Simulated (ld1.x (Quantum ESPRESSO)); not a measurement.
# radium: excitation energies, all-electron against TM

```json
{
  "Element": "Ra",
  "Generator": "ld1.x (Quantum ESPRESSO) 7.5",
  "Type": "norm-conserving Troullier–Martins (Kleinman–Bylander form)",
  "Functional": "PBE",
  "Relativity": "scalar-relativistic",
  "Frozen core": "[Rn]",
  "Valence charge": "2",
  "Reference configuration": "6d0 7s1 7p0 (charge +1)",
  "Partial waves": "7s (bound): rc 3.95 bohr; 7p (bound, empty): rc 4.20 bohr; 6d (bound, empty): rc 2.80 bohr",
  "Local potential": "the d channel",
  "Core correction": "a·sin(br)/r model core inside 2.05 bohr"
}
```

Energies are relative to the spin-unpolarised reference configuration 6d0 7s1 7p0; without spin polarisation the order of configurations can differ from experiment. Not all tests gave a result: 4 of 7 tests not solved or not reliable. Left out of the table: 6d0 7s2 7p0 (solver errors, printed error -7.1 eV); 6d0 7s1.5 7p0 (solver errors, printed error -3.3 eV); 6d0 7s1 7p1 (solver errors, printed error -5.8 eV); 6d1 7s1 7p0 (solver errors, printed error -9.7 eV).

| valence configuration | charge | ΔE all-electron (eV) | error AE − PS (meV) |
| --- | --- | --- | --- |
| 6d1 7s0 7p0 | +1 | 1.634 | -37 |
| 6d0 7s0 7p2 | 0 | -0.635 | -15 |
| 6d0 7s0 7p1 | +1 | 3.059 | -13 |

Levels in the configuration 6d1 7s0 7p0:

```tsv
level	all-electron (eV)	pseudo (eV)
6d	-5.531	-5.459
```

Note: ghost states, extra bound levels that the all-electron valence spectrum of the same l lacks: s at -6.6 eV, p at -1.93 eV. A true bound ghost makes a file unfit for plane-wave use.

Cost: the run behind this needed 2.1 s of wall time on one thread (processor not recorded).
